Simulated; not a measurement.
Results of a calculation; reference values are marked as such.
Problem. The bohrium ion Bh9+, 98 electrons, occupied as [Rn] 5f12. Code: a radial shooting solver on a logarithmic mesh with Libxc functionals. Model: scalar-relativistic Kohn-Sham, BLYP, spin-polarised, spherical densities, finite nucleus; open shells are filled with parallel spins first (spin-orbit coupling, left out, can overturn this in heavy ions); Fermi nuclear charge, rms radius 5.97 fm (estimated from 0.836 A^(1/3) + 0.57 fm). Some entries of the table are withheld. Estimate them.

orbital  occ.  eigenvalue (eV)  <1/r> (bohr^-1)
1s down     1        -170016.4            166.8
1s up       1        -170016.4            166.8
2s up       1        -33960.54            39.42
2s down     1        -33960.52            39.42
2p up       3        -26354.53            29.47
2p down     3        -26354.51            29.47
3s up       1        -9081.986            14.21
3s down     1        -9081.525            14.21
3p up       3        -7037.348            11.50
3p down     3        -7036.840            11.50
3d up       5        -5670.457            10.43
3d down     5        -5670.047            10.44
4s up       1        -2620.896            6.230
4s down     1        -2620.598            6.230
4p up       3        -1957.608            5.192
4p down     3        -1957.367            5.192
4d up       5        -1436.829            4.663
4d down     5        -1436.554            4.663
4f up       7        -935.0385            4.315
4f down     7        -934.5987            4.315
5s up       1        -747.2464            2.932
5s down     1        -745.9847            2.934
5p up       3        -529.0214            2.442
5p down     3        -527.4710            2.444
5d up       5        -342.9329            2.081
5d down     5        -341.2738            2.082
6s up       1              (1)            1.337
6s down     1              (2)            1.334
5f up       7        -170.3235            1.645
5f down     5        -168.7524            1.642
6p up       3        -166.3288              (3)
6p down     3        -165.5509              (4)

Solution. 
(1) 6s up eigenvalue (eV): -226.6341
(2) 6s down eigenvalue (eV): -225.4863
(3) 6p up <1/r> (bohr^-1): 1.079
(4) 6p down <1/r> (bohr^-1): 1.075

The calculation behind this took 0.35 s of wall time on one thread (processor not recorded).
